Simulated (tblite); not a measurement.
Species: C4H6F3S (doublet state).
SMILES with atom numbers: `[CH2:1][C@@H:2]([S:3][CH3:4])[C:5]([F:6])([F:7])[F:8]` (hydrogens: H9, H10 on C1; H11 on C2; H12, H13, H14 on C4)

Cartesian coordinates in Å at the GFN2-xTB level; atoms count from 1:
```
atom  x, y, z in Å
C1    -0.604   -1.530   -0.520
C2    -0.747   -0.544    0.507
S3     0.975   -0.265    1.352
C4     1.933    0.522    0.032
C5    -1.284    0.792    0.026
F6    -2.603    0.705   -0.224
F7    -0.718    1.215   -1.114
F8    -1.134    1.779    0.916
H9    -0.543   -2.566   -0.251
H10   -0.350   -1.243   -1.523
H11   -1.329   -0.868    1.370
H12    1.615    1.552   -0.098
H13    2.968    0.490    0.358
H14    1.821   -0.040   -0.889
```

Computed values, GFN2-xTB/tblite, gas phase, harmonic and unscaled. Errors from tens to a few hundred cm⁻¹ against measured bands are possible. One conformer, not necessarily the lowest. Open shells enter through the occupations alone, without spin polarisation, and single modes of such species can be off by tens of per cent.

Harmonic wavenumbers (cm⁻¹): 33.4, 73.3, 149.2, 152.2, 200.7, 229.3, 248.8, 293.5, 336.6, 407.5, 448.1, 506.6, 573.2, 592.5, 647.4, 731.6, 778.2, 927.6, 948.3, 972.0, 1040.7, 1074.9, 1096.1, 1166.7, 1183.5, 1295.1, 1313.3, 1401.2, 1434.7, 1447.1, 2981.0, 3036.8, 3050.5, 3057.1, 3138.2, 3188.4.

A = 2538, B = 1318, C = 1203 MHz; mass 143.014 u (most abundant isotopes); point group C1, symmetry number 1; spin multiplicity 2.

**Question.** Zero-point energy?

**Answer.** Half the sum of the wavenumbers: 20078 cm⁻¹ = 57.41 kcal/mol.

**Question.** Give the ideal-gas entropy at 500 K and 1 bar in the rigid-rotor, harmonic-oscillator model (classical rotation).

**Answer.** Translation 43.38, rotation 30.31, vibration 46.26, spin (R ln 2) 1.38: S = 121.3 cal/(mol K).

**Question.** And Cp and H(500 K) − H(0)?

**Answer.** Cp = 48.90 cal/(mol K), of which vibrations give 40.95 (their classical limit is 36 R = 71.5); H(500 K) − H(0) = 15.49 kcal/mol without the zero-point energy, 11.51 from vibrations.

**Question.** Blend soft modes into free rotors: weight 1/[1 + (100 cm⁻¹/ν̃)⁴] for the oscillator and the rest for a rotor with moment μB/(μ + B), μ = h/(8π²ν), B = 10⁻⁴⁴ kg m². What vibrational entropy results?

**Answer.** 42.75 cal/(mol K) in place of 46.26, which changes −T·S at 500 K by +1.76 kcal/mol.

**Question.** Which modes carry the vibrational entropy at 500 K?

**Answer.** 33.4 cm⁻¹: 6.64; 73.3 cm⁻¹: 5.08; 149.2 cm⁻¹: 3.68; 152.2 cm⁻¹: 3.64; 200.7 cm⁻¹: 3.11; 229.3 cm⁻¹: 2.85 cal/(mol K); the other 30 give 21.26 together.

**Question.** What must be added to the electronic energy to get the Gibbs energy at 500 K and 1 bar?

**Answer.** ZPE + [H(500 K) − H(0)] − T·S = 57.41 + 15.49 − 60.67 = 12.23 kcal/mol.

**Question.** How do the functions run with temperature in this model?

**Answer.** 
```csv
T (K),S (cal/(mol K)),Cp (cal/(mol K)),H − H(0) (kcal/mol),G − H(0) (kcal/mol),ln q(vib)
50,60.1,12.6,0.50,-2.50,0.64
100,70.7,18.5,1.28,-5.79,1.79
298.15,99.4,36.2,6.80,-22.83,6.82
373.15,108.1,41.6,9.72,-30.61,8.67
750,143.1,58.2,28.98,-78.34,17.16
1000,160.7,63.9,44.29,-116.38,22.01
```

q(vib) and H(0) count from the zero-point level.

Hindered rotation and anharmonicity are outside this model. Other conformers, if any are populated, would add a mixing term that is left out. The structure is chiral; the term R ln 2 for an equal mix with its mirror image is left out.

The GFN2-xTB harmonic vibrations run behind this (14 atoms in its input) took 0.42 s (wall time) on one thread of Arm Neoverse V2. The host was shared with other jobs, which can slow a run.
